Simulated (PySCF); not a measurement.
C11H17N.
SMILES: `C12(C[C@@H](C#N)CCC2)CCCC1`

The calculation used TDDFT PBE0/def2-SVPD, vertical, gas phase, core orbitals frozen in the response in PySCF. Isolated species at its PBE0-D3(BJ)/def2-SVP geometry (one conformer only).

Computed singlets with f of 0.002 or more:

```json
{"state": "S2", "λ (nm)": "160.7", "f": "0.0050"}
{"state": "S3", "λ (nm)": "159.2", "f": "0.0056"}
{"state": "S4", "λ (nm)": "156.4", "f": "0.010"}
{"state": "S6", "λ (nm)": "152.2", "f": "0.027"}
{"state": "S7", "λ (nm)": "151.3", "f": "0.0050"}
{"state": "S8", "λ (nm)": "149.0", "f": "0.0057"}
{"state": "S9", "λ (nm)": "147.7", "f": "0.013"}
```

Q: Give A, τ, |μ| and ∫σ dE for each state.

A: Relations used (vacuum, state to state): A = 0.6670 f ν̃² s⁻¹ (ν̃ in cm⁻¹); τ = 1/A; f = (2/3) ΔE |μ|² in atomic units; ∫σ dE = 109.76 f Mb·eV.

| state | A (s⁻¹) | τ | \|μ\| (D) | ∫σ dE (Mb·eV) |
| --- | --- | --- | --- | --- |
| S2 | 1.3×10⁷ | 78 ns | 0.41 | 0.55 |
| S3 | 1.5×10⁷ | 68 ns | 0.43 | 0.61 |
| S4 | 2.8×10⁷ | 35 ns | 0.59 | 1.1 |
| S6 | 7.9×10⁷ | 13 ns | 0.94 | 3 |
| S7 | 1.5×10⁷ | 68 ns | 0.40 | 0.55 |
| S8 | 1.7×10⁷ | 58 ns | 0.43 | 0.63 |
| S9 | 4.1×10⁷ | 25 ns | 0.65 | 1.5 |

Leading configurations: S2 H→L (66%); S3 H-1→L (33%); S4 H→L+1 (28%); S6 H-2→L (73%); S7 H→L+1 (28%); S8 H-1→L+1 (36%); S9 H-2→L+1 (73%) (H = HOMO, L = LUMO).

These lifetimes count emission to the ground state at the vertical energy alone; relaxation of the geometry and all other decay channels are left out.

Q: By what factor does the largest A in the list exceed the smallest?

A: S6 has 6.1 times the rate of S2.

Q: What is the integrated cross-section of all computed states together?

A: Σf = 0.076 over S1 to S10, so 109.76 × Σf ≈ 8.33 Mb·eV.

Q: Suppose S2 emitted 0.3 eV lower with the same transition dipole. How would A change?

A: At fixed |μ|, A goes as the cube of the energy: (7.41/7.71)³ = 0.89, which makes τ about 87 ns.

Timing: the TDDFT PBE0/def2-SVPD run behind this (29 atoms in its input) took 2.7 min (wall time) on 2 threads of Intel Xeon Platinum 8488C, with a peak memory of 2.1 GiB. The host was shared with other jobs, which can slow a run.
